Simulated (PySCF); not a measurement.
C4H3NO, SMILES N#CC1=CCO1. Atoms are numbered in the order given.

```xyz
9

N      0.0319    -2.6631     0.0000
C     -0.0180    -1.5035     0.0000
C     -0.0997    -0.0821     0.0000
C     -1.0578     0.8690     0.0000
C      0.0745     1.8659     0.0000
O      1.0141     0.7363     0.0000
H     -2.1427     0.9010     0.0000
H      0.2063     2.4771     0.9066
H      0.2063     2.4771    -0.9066
```
Charge 0, spin multiplicity 1.

Coordinates come from a B3LYP-D3(BJ)/def2-SVP optimisation. This is a generated structure with no PubChem entry under its InChIKey; it may be hypothetical.

The numbers are results of TDDFT-LC-ωPBE/def2-SVPD (PySCF 2.14.0), not measurements.

Vertical excitations.  State labels are in the subgroup Cs.

Computed excitation energies, oscillator strengths and character:
```csv
state,symmetry,energy (eV),λ (nm),f,main pairs
S1,A',5.65,219,0.203,HOMO→LUMO 96 %
S2,A",6.18,201,0.000,HOMO→LUMO+1 86 %
S3,A",6.99,177,0.000,HOMO−2→LUMO 85 %
S4,A',7.34,169,0.067,"HOMO−1→LUMO 68 %, HOMO−2→LUMO+1 19 %"
S5,A",7.56,164,0.005,"HOMO→LUMO+2 47 %, HOMO−1→LUMO+1 16 %, HOMO→LUMO+3 14 %"
S6,A",7.83,158,0.009,"HOMO→LUMO+2 25 %, HOMO−1→LUMO+1 24 %, HOMO−3→LUMO 18 %, HOMO−5→LUMO+1 8 %"
S7,A",7.88,157,0.000,HOMO−3→LUMO 69 %
S8,A",8.15,152,0.001,"HOMO→LUMO+3 59 %, HOMO→LUMO+2 10 %"
S9,A",8.24,150,0.014,"HOMO−4→LUMO 71 %, HOMO−6→LUMO 17 %"
S10,A",8.78,141,0.001,HOMO→LUMO+4 64 %
T1,A',3.11,399,0,HOMO→LUMO 93 %
T2,A",5.76,215,0,HOMO→LUMO+1 73 %
T3,A',5.83,213,0,"HOMO−1→LUMO 40 %, HOMO−2→LUMO+1 21 %, HOMO−5→LUMO 14 %"
T4,A',6.36,195,0,"HOMO−2→LUMO+1 46 %, HOMO−1→LUMO 24 %, HOMO−2→LUMO+4 9 %"
```
Triplets are in the Tamm–Dancoff approximation, which puts them higher than full response would, so one can lie above its singlet here.
